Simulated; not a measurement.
Energy difference R1 → P1 + P2, each structure at its B3LYP-D3(BJ)/def2-TZVP stationary point, reached from a drawn start (curvature not checked).
R1, F6Re (SMILES [F][Re]([F])([F])([F])([F])[F]) (charge 0, multiplicity 2):
```
atom    x (Å)    y (Å)    z (Å)
----  -------  -------  -------
Re     0.0000   0.0001   0.0002
F      1.8432  -0.0326  -0.0268
F     -1.8431   0.0328   0.0268
F     -0.0246   1.8435  -0.0283
F      0.0252  -1.8433   0.0276
F     -0.0319  -0.0304   1.8432
F      0.0309   0.0299  -1.8427
```
P1, F5Re (SMILES [F][Re]([F])([F])([F])[F]) (charge 0, multiplicity 3):
```xyz
6

Re     0.000     0.000     0.000
F      0.000     0.006     1.907
F      0.000    -0.006    -1.907
F      1.823    -0.014     0.000
F     -0.900     1.586    -0.005
F     -0.923    -1.572     0.005
```
P2: F atom, charge 0, multiplicity 2.

P less R. No zero-point or thermal terms; open shells are unrestricted; no spin–orbit coupling. The spin states of the d-block species are the ones drawn and need not be the lowest.

Cores are frozen in the correlated methods.

The values were computed with an electronic-structure code (Gaussian orbitals). All values are computed, each at the level named. Elements past Kr take the def2 small-core potentials, without spin–orbit coupling.

PBE/def2-TZVPP gives 107.82 kcal/mol for the reaction energy.

Question: Predict the shift from PBE, with its sign, for: r2SCAN/def2-TZVPP, PBE0/def2-TZVPP, wB97M-V/def2-TZVPP, B2PLYP/def2-TZVPP, MP2/def2-QZVPP, CCSD(T)/def2-SVP.

Answer: r2SCAN/def2-TZVPP -6.25; PBE0/def2-TZVPP -18.58; wB97M-V/def2-TZVPP -19.35; B2PLYP/def2-TZVPP -15.63; MP2/def2-QZVPP -9.64; CCSD(T)/def2-SVP -30.62 kcal/mol. 0 of 6 lie above PBE; the widest gap is to CCSD(T)/def2-SVP.

The program is a code for electronic structure.
